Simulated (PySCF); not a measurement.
Caution: the highest occupied level lies above zero: the isolated polyanion is unbound against loss of an electron, or held by its Coulomb barrier alone, so the level follows the basis.  The multiplicity was assumed; other spin states weren't computed. def2 core potentials replace the inner electrons of Os. The geometry has D4d symmetry (within 0.05 Å) and had no frequency check at the DFT level, so a distortion to lower symmetry isn't ruled out.

# [Os2Cl8]2-, staggered (charge -2, multiplicity 1)

These are TPSSh-D3(BJ)/def2-SVPD // PBE-D3(BJ)/def2-SVP (PySCF) values and carry that method's errors.

```
Item                                 Value
------------  ----------------------------
HOMO                               0.52 eV
total energy                 -105103.29 eV
cost          very roughly 29 core-minutes
```

Bond lengths (Å): Os1–Os2 2.214, Os1–Cl3 2.358, Os1–Cl4 2.358, Os1–Cl5 2.358, Os1–Cl6 2.358, Os2–Cl7 2.358, Os2–Cl8 2.358, Os2–Cl9 2.358, Os2–Cl10 2.358. Bond angles (°): Os2–Os1–Cl3 105.1, Os2–Os1–Cl4 105.1, Os2–Os1–Cl5 105.1, Os2–Os1–Cl6 105.1, Cl3–Os1–Cl4 86.1, Cl3–Os1–Cl5 149.8, Cl3–Os1–Cl6 86.1, Cl4–Os1–Cl5 86.1, Cl4–Os1–Cl6 149.8, Cl5–Os1–Cl6 86.1, Os1–Os2–Cl7 105.1, Os1–Os2–Cl8 105.1, Os1–Os2–Cl9 105.1, Os1–Os2–Cl10 105.1, Cl7–Os2–Cl8 86.1, Cl7–Os2–Cl9 149.8, Cl7–Os2–Cl10 86.1, Cl8–Os2–Cl9 86.1, Cl8–Os2–Cl10 149.8, Cl9–Os2–Cl10 86.1.
Charge -2, spin multiplicity 1.
